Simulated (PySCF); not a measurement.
Species: C5H10BNO.
Bonds: C1–C2, C2–C3 (triple), C3–B4, B4–N5, B4–O6, O6–C7, C7–C8. Hydrogens: H9, H10, H11 on C1; H12, H13 on N5; H14, H15 on C7; H16, H17, H18 on C8.

Method: PBE0-D3(BJ)/def2-SVP geometry optimisation, gas phase (PySCF).

Task: Give the optimised bond lengths and angles.

Result: 
| bond | length (Å) | order |
| --- | --- | --- |
| C1–C2 | 1.452 | single |
| C2≡C3 | 1.219 | triple |
| C3–B4 | 1.546 | single |
| B4–N5 | 1.405 | single |
| B4–O6 | 1.368 | single |
| O6–C7 | 1.407 | single |
| C7–C8 | 1.514 | single |
| C1–H9, C1–H10, C1–H11 | 1.102 | single |
| N5–H12, N5–H13 | 1.010 | single |
| C7–H14, C7–H15 | 1.104 | single |
| C8–H16, C8–H17, C8–H18 | 1.101 | single |

Bonds in one row agree within 0.01 Å and their mean is given. Orders are formal, as drawn. A selection of angles:
| angle | degrees |
| --- | --- |
| C2–C1–H9 | 111.3 |
| H9–C1–H10 | 107.7 |
| C1–C2–C3 | 179.9 |
| C2–C3–B4 | 179.5 |
| C3–B4–N5 | 120.1 |
| C3–B4–O6 | 122.0 |
| N5–B4–O6 | 117.9 |
| B4–N5–H12 | 121.8 |
| B4–N5–H13 | 122.8 |
| H12–N5–H13 | 115.3 |
| B4–O6–C7 | 122.7 |
| O6–C7–C8 | 111.6 |
| O6–C7–H14 | 110.4 |
| O6–C7–H15 | 107.0 |
| C8–C7–H14 | 110.1 |
| H14–C7–H15 | 107.4 |
| C7–C8–H16 | 110.6 |
| H16–C8–H17 | 108.3 |

Torsions: C3–B4–O6–C7 -3° (synperiplanar); B4–O6–C7–C8 -88° (synclinal). The mirror-image conformer, all signs reversed, is as good.

N5 (boron-bound nitrogen) is planar (angles 122.8°, 121.8° and 115.3°, sum 360.0°, 0.00 Å off the plane of its three neighbours). Of the pairs four or more bonds apart, C3···H14 is among the closest relative to their van der Waals radii: 2.59 Å, 89 % of the sum of Bondi's values. B4 (three-coordinate boron) is planar (angles 122.0°, 120.1° and 117.9°, sum 360.0°, 0.00 Å off the plane of its three neighbours). The 3 C–C bonds span 1.219 Å (C2≡C3, drawn triple) to 1.514 Å (C7–C8, drawn single), a spread of 0.295 Å.

Point group: C1 (no symmetry element, even within 0.4 Å). No PBE0-D3(BJ)/def2-SVP frequencies stand behind this structure, so it isn't proved a minimum. The numbers are those of one conformer.

The run took 80 s wall on one thread, Intel Xeon Platinum 8488C (x86_64), shared host, and the process peaked at 0.66 GiB of memory. That covers the optimisation of the geometry.
